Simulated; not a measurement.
Results of a calculation; reference values are marked as such.
Lr LXIII, configuration [Kr] 4d5 (the NIST ground configuration).

Level of theory: scalar-relativistic Kohn-Sham, SCAN, spin-polarised, spherical densities, finite nucleus; open shells are filled with parallel spins first (spin-orbit coupling, left out, can overturn this in heavy ions); meta-GGA in the generalised Kohn-Sham scheme; Fermi nuclear charge, rms radius 5.95 fm (estimated from 0.836 A^(1/3) + 0.57 fm) (a radial shooting solver on a logarithmic mesh with Libxc functionals).

Energy parts (hartree):
part                       energy
total                 -34360.5346
kinetic                43443.7910
electron-nucleus      -83495.3909
Hartree                 6122.9532
exchange-correlation    -431.8880

Orbitals (lengths in bohr, moments of r in powers of bohr):
| orbital | occ. | eigenvalue (hartree) | <1/r> | <r^2> | <r^4> |
|---|---|---|---|---|---|
| 1s up | 1 | -5789.290 | 153.0 | 0.0001868 | 1.045e-07 |
| 1s down | 1 | -5789.270 | 153.0 | 0.0001868 | 1.045e-07 |
| 2s up | 1 | -1241.481 | 36.19 | 0.002742 | 0.00001339 |
| 2s down | 1 | -1241.220 | 36.20 | 0.002742 | 0.00001339 |
| 2p up | 3 | -1010.848 | 28.01 | 0.002636 | 0.00001398 |
| 2p down | 3 | -1010.578 | 28.01 | 0.002635 | 0.00001398 |
| 3s up | 1 | -419.6066 | 13.30 | 0.01730 | 0.0004506 |
| 3s down | 1 | -419.4305 | 13.30 | 0.01729 | 0.0004498 |
| 3p up | 3 | -356.3417 | 11.07 | 0.01939 | 0.0005832 |
| 3p down | 3 | -356.1402 | 11.07 | 0.01936 | 0.0005809 |
| 3d up | 5 | -312.0795 | 10.09 | 0.01620 | 0.0004479 |
| 3d down | 5 | -311.7659 | 10.09 | 0.01619 | 0.0004464 |
| 4s up | 1 | -194.6556 | 6.287 | 0.06930 | 0.006681 |
| 4s down | 1 | -193.5776 | 6.287 | 0.06938 | 0.006703 |
| 4p up | 3 | -171.7577 | 5.473 | 0.07944 | 0.008868 |
| 4p down | 3 | -170.7082 | 5.465 | 0.07961 | 0.008914 |
| 4d up | 5 | -154.0388 | 5.046 | 0.07954 | 0.009193 |

The highest occupied level is 4d up at -4191.6 eV. Summed over all electrons, <r^2> = 1.348 bohr^2, which gives a Langevin (diamagnetic) susceptibility term of -1.07 x 10^-6 cm^3/mol. The spin density at the nucleus is -145.5 e/bohr^3 (1s -70.7, 2s -212.6, 3s 167.5, 4s -29.6). The density falls to 0.001 e/bohr^3 at r = 0.74 bohr. The electron density at the nucleus is 1.78e+07 e/bohr^3 (large components only). For comparison, the ionisation energy in NIST's Atomic Spectra Database is 4165 eV (theoretical). In exact Kohn-Sham theory the highest level is minus the ionisation energy, but local and semilocal functionals leave it too shallow, through self-interaction and a potential that decays too fast; potentials with the right tail come closer. Spin moment in Bohr magnetons: 5.

Empty levels of this run are not shown, since the potential may be unsettled where no density lies.

Cost: the calculation behind this took 0.2 s (wall time) on one thread (processor not recorded).
